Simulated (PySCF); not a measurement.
Computed with PBE0-D3(BJ)/def2-TZVP (PySCF). All species are isolated molecules in the gas phase. One relaxed conformer stands for a flexible species; it need not be the lowest. 

Reference species (SMILES): `BB=C=B` (neutral, multiplicity 1).

```json
{
  "S1 oscillator strength": "0.000",
  "LUMO": "-3.34 eV"
}
```

Changed species: `CB1B=B1`.

### Question
Give the shifts of the S1 oscillator strength and LUMO.

### Answer
the S1 oscillator strength stays essentially unchanged; the LUMO decreases by 0.52 eV, to -3.86 eV.
